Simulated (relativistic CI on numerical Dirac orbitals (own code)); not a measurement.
## Calculated levels, Og66+

Method of calculation: Dirac-Coulomb-Breit CI, orbitals from a KLI potential per configuration, model QED, unscaled Slater integrals (own radial code, finite nucleus).

CI space (outside the closed core [Ar] 3d10 4p6 4d10): 4s²4f⁶, 4s²4f⁵5s, 4s²4f⁴5s², 4s4f⁷, 4s²4f⁵6s, 4f⁸, 4f⁶5s². Levels of other configurations are missing.

The lowest level is 4s²4f⁶ ³P0, with 48 % of that term; Hund's rules for 4s²4f⁶ give ⁷F with J = 0, of which the calculation keeps J, while another term leads.

| No. | Configuration | Term | J | E (eV) | % | Landé g | Lifetime (s) | jj configuration (%) |
| --- | --- | --- | --- | --- | --- | --- | --- | --- |
| 1 | 4s²4f⁶ | ³P | 0 | 0.000 | 48 |  |  | 4f5/2^6 (99) |
| 2 | 4s²4f⁶ | ⁵D | 1 | 50.383 | 55 | 1.489 | 4.34e-07 | 4f5/2^5 4f7/2 (99) |
| 3 | 4s²4f⁶ | ³K | 6 | 61.034 | 21 | 1.022 |  | 4f5/2^5 4f7/2 (99) |
| 4 | 4s²4f⁶ | ⁵D | 2 | 62.734 | 18 | 1.175 | 5.92e-05 | 4f5/2^5 4f7/2 (96) |
| 5 | 4s²4f⁶ | ³F | 3 | 66.908 | 20 | 1.092 | 1.67e-03 | 4f5/2^5 4f7/2 (97) |
| 6 | 4s²4f⁶ | ³G | 4 | 70.322 | 17 | 1.061 | 3.41e-03 | 4f5/2^5 4f7/2 (96) |
| 7 | 4s²4f⁶ | ³H | 5 | 70.664 | 19 | 1.046 | 3.34e-04 | 4f5/2^5 4f7/2 (96) |
| 8 | 4s²4f⁶ | ⁷F | 0 | 104.832 | 51 |  | 1.87e-07 | 4f5/2^4 4f7/2^2 (98) |
| 9 | 4s²4f⁶ | ⁵D | 2 | 105.485 | 37 | 1.349 | 2.51e-07 | 4f5/2^4 4f7/2^2 (96) |
| 10 | 4s²4f⁶ | ⁵G | 6 | 110.425 | 27 | 1.067 | 4.51e-07 | 4f5/2^4 4f7/2^2 (99) |
| 11 | 4s²4f⁶ | ⁷F | 3 | 112.121 | 33 | 1.204 | 4.82e-07 | 4f5/2^4 4f7/2^2 (93) |
| 12 | 4s²4f⁶ | ³K | 7 | 114.219 | 31 | 1.039 | 6.80e-07 | 4f5/2^4 4f7/2^2 (99) |
| 13 | 4s²4f⁶ | ⁷F | 1 | 115.611 | 21 | 1.040 | 4.19e-07 | 4f5/2^4 4f7/2^2 (96) |
| 14 | 4s²4f⁶ | ⁷F | 4 | 115.640 | 26 | 1.138 | 5.69e-07 | 4f5/2^4 4f7/2^2 (93) |
| 15 | 4s²4f⁶ | ⁵G | 5 | 116.052 | 22 | 1.089 | 6.44e-07 | 4f5/2^4 4f7/2^2 (94) |
| 16 | 4s²4f⁶ | ³M | 10 | 116.486 | 32 | 1.024 |  | 4f5/2^4 4f7/2^2 (99) |
| 17 | 4s²4f⁶ | ³I | 5 | 118.169 | 21 | 1.015 | 5.13e-07 | 4f5/2^4 4f7/2^2 (98) |
| 18 | 4s²4f⁶ | ¹L | 8 | 118.755 | 27 | 1.019 | 1.81e-03 | 4f5/2^4 4f7/2^2 (99) |
| 19 | 4s²4f⁶ | ³F | 2 | 119.496 | 26 | 1.065 | 8.22e-07 | 4f5/2^4 4f7/2^2 (98) |
| 20 | 4s²4f⁶ | ³F | 3 | 121.475 | 22 | 1.019 | 1.43e-06 | 4f5/2^4 4f7/2^2 (97) |
| 21 | 4s²4f⁶ | ³F | 4 | 121.787 | 16 | 0.992 | 2.11e-06 | 4f5/2^4 4f7/2^2 (97) |
| 22 | 4s²4f⁶ | ³M | 9 | 122.180 | 29 | 1.028 | 1.13e-03 | 4f5/2^4 4f7/2^2 (98) |
| 23 | 4s²4f⁶ | ⁵G | 2 | 122.642 | 24 | 1.051 | 4.05e-07 | 4f5/2^4 4f7/2^2 (97) |
| 24 | 4s²4f⁶ | ³H | 6 | 123.375 | 24 | 1.035 | 7.26e-06 | 4f5/2^4 4f7/2^2 (97) |
| 25 | 4s²4f⁶ | ³G | 4 | 123.913 | 26 | 1.048 | 2.12e-06 | 4f5/2^4 4f7/2^2 (98) |
| 26 | 4s²4f⁶ | ³H | 5 | 124.882 | 28 | 1.067 | 1.03e-06 | 4f5/2^4 4f7/2^2 (98) |
| 27 | 4s²4f⁶ | ³I | 6 | 125.313 | 32 | 1.043 | 2.02e-06 | 4f5/2^4 4f7/2^2 (98) |
| 28 | 4s²4f⁶ | ⁵G | 3 | 125.548 | 20 | 0.972 | 4.54e-07 | 4f5/2^4 4f7/2^2 (97) |
| 29 | 4s²4f⁶ | ³K | 7 | 126.121 | 28 | 1.010 | 2.48e-05 | 4f5/2^4 4f7/2^2 (98) |
| 30 | 4s²4f⁶ | ³L | 8 | 126.501 | 30 | 1.018 | 2.84e-04 | 4f5/2^4 4f7/2^2 (98) |

Energies count from the lowest computed level; lifetimes are radiative, by E1, M1, E2, M2 decay to levels of this space only; some are left blank where a channel outside the calculation adds to the decay or the decay crosses a small, uncertain gap. Filled j subshells are mostly left out of the jj labels.

The mean weight of the leading LS term, summed over parents, in these 30 levels is 28 %, and that of the leading jj configuration (from the same eigenvectors) 97 %, so jj coupling describes them better and the LS labels are nominal.

At this charge energies of transitions that change n are usually good to better than 1 %, and those within a shell (Δn = 0) to a few per cent.

LS names give the leading component of a level, which can be under half, so a name can repeat, a term be missing and a line seem to break the LS rules.

The run behind this took 1.7 s (wall time) on one thread (processor not recorded).
